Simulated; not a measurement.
Results of a calculation; reference values are marked as such.
Cm46+, configuration [Kr] 4d10 4f4 (the NIST ground configuration).

Level of theory: non-relativistic Kohn-Sham, TPSS, spin-polarised, spherical densities, point nucleus; open shells are filled with parallel spins first (spin-orbit coupling, left out, can overturn this in heavy ions); meta-GGA in the generalised Kohn-Sham scheme; relativity is left out, which matters for an element this heavy (a radial shooting solver on a logarithmic mesh with Libxc functionals).

Energy parts (eV):
| part | energy |
|---|---|
| total | -736417.72 |
| kinetic | 736334.17 |
| electron-nucleus | -1639302.79 |
| Hartree | 176965.11 |
| exchange-correlation | -10414.21 |

Orbitals (lengths in bohr, moments of r in powers of bohr; <r^-3> diverges for s and p1/2):
1s up: occ. 1; eigenvalue (eV) -111818.7; <r^4> 2.758e-07; <1/r> 95.46
1s down: occ. 1; eigenvalue (eV) -111818.8; <r^4> 2.758e-07; <1/r> 95.46
2s up: occ. 1; eigenvalue (eV) -21222.64; <r^4> 0.00004284; <1/r> 22.68
2s down: occ. 1; eigenvalue (eV) -21222.32; <r^4> 0.00004283; <1/r> 22.68
2p up: occ. 3; eigenvalue (eV) -20621.29; <r^4> 0.00002650; <r^-3> 32130; <1/r> 22.72
2p down: occ. 3; eigenvalue (eV) -20621.09; <r^4> 0.00002650; <r^-3> 32130; <1/r> 22.72
3s up: occ. 1; eigenvalue (eV) -6884.029; <r^4> 0.001310; <1/r> 9.040
3s down: occ. 1; eigenvalue (eV) -6874.968; <r^4> 0.001307; <1/r> 9.050
3p up: occ. 3; eigenvalue (eV) -6593.612; <r^4> 0.001129; <r^-3> 7459; <1/r> 8.999
3p down: occ. 3; eigenvalue (eV) -6585.409; <r^4> 0.001126; <r^-3> 7477; <1/r> 9.009
3d up: occ. 5; eigenvalue (eV) -6055.758; <r^4> 0.0007104; <r^-3> 1359; <1/r> 8.935
3d down: occ. 5; eigenvalue (eV) -6049.803; <r^4> 0.0007074; <r^-3> 1362; <1/r> 8.943
4s up: occ. 1; eigenvalue (eV) -3035.093; <r^4> 0.01951; <1/r> 4.402
4s down: occ. 1; eigenvalue (eV) -3027.022; <r^4> 0.01960; <1/r> 4.393
4p up: occ. 3; eigenvalue (eV) -2898.923; <r^4> 0.01919; <r^-3> 2287; <1/r> 4.345
4p down: occ. 3; eigenvalue (eV) -2890.505; <r^4> 0.01930; <r^-3> 2274; <1/r> 4.335
4d up: occ. 5; eigenvalue (eV) -2651.075; <r^4> 0.01772; <r^-3> 398.8; <1/r> 4.238
4d down: occ. 5; eigenvalue (eV) -2641.648; <r^4> 0.01785; <r^-3> 396.1; <1/r> 4.226
4f up: occ. 4; eigenvalue (eV) -2328.725; <r^4> 0.01303; <r^-3> 111.7; <1/r> 4.070
4f down: occ. 0; eigenvalue (eV) -2316.704; <r^4> 0.01319; <r^-3> 111.3; <1/r> 4.062

The highest occupied level is 4f up at -2328.7 eV. Virial ratio -V/T = 2.00011. Spin moment in Bohr magnetons: 4. The spin density at the nucleus is -8.48 e/bohr^3 (1s 0.02, 2s -2.21, 3s -18.28, 4s 11.99). For comparison, the ionisation energy in NIST's Atomic Spectra Database is 2320 eV (theoretical). In exact Kohn-Sham theory the highest level is minus the ionisation energy, but local and semilocal functionals leave it too shallow, through self-interaction and a potential that decays too fast; potentials with the right tail come closer. The electron density at the nucleus is 6.393e+05 e/bohr^3. The density falls to 0.001 e/bohr^3 at r = 0.91 bohr. Summed over all electrons, <r^2> = 2.866 bohr^2, which gives a Langevin (diamagnetic) susceptibility term of -2.27 x 10^-6 cm^3/mol.

Run time: the run behind this took 0.13 s of wall time on one thread (processor not recorded).
